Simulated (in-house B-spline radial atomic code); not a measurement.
Ionisation energies with and without relativity, with size and susceptibility from the Dirac run. Dirac energy differences include first-order Breit, QED and recoil terms. NIST's values go from ground level to ground level; the uncertainty of those that are theory runs from under 0.1 % in few-electron ions to several per cent in heavy many-electron ones. Computed with a radial B-spline atomic code at the basis-set limit: non-relativistic Hartree-Fock and Dirac-Hartree-Fock, averages of the configuration (point nuclei without relativity, finite nuclei with it).

| ion | configuration | configuration after | ionisation non-relativistic (eV) | ionisation Dirac Breit and QED (eV) | tabulated value (eV) | radius at density 0.001 (bohr) | diamagnetic susceptibility (10⁻⁶ cm³/mol) |
| --- | --- | --- | --- | --- | --- | --- | --- |
| Mg5+ | [He] 2s2 2p3 | [He] 2s2 2p2 | 181.92 | 181.93 | 186.76 | 1.757 | -1.7306 |
| As5+ | [Ar] 3d10 | [Ar] 3d9 | 120.07 | 119.29 | 121.19 | 2.132 | -7.2196 |
| Zr5+ | [Ar] 3d10 4s2 4p5 | [Ar] 3d10 4s2 4p4 | 96.15 | 96.54 | 96.38 | 2.772 | -13.534 |
| Sn5+ | [Kr] 4d9 | [Kr] 4d8 | 96.06 | 95.02 | 94 | 2.615 | -16.073 |
| Hg5+ | [Xe] 4f14 5d7 | [Xe] 4f14 5d6 | 81.44 | 79.61 | 76.6 | 2.913 | -24.27 |
| Bk5+ | [Rn] 5f6 | [Rn] 5f5 | 81.08 | 70.61 | 70.1 | 3.135 | -33.652 |
| Lr5+ | [Rn] 5f12 | [Rn] 5f11 | 94.00 | 80.80 | 80 | 2.961 | -31.866 |
| Sg5+ | [Rn] 5f14 6d1 | [Rn] 5f14 | 59.56 | 57.06 | 59.3 | 3.103 | -32.463 |

Run times: 32 timed runs behind this needed 0.02 to 2.1 s of wall time each (median 0.3 s), on one thread (processor not recorded).
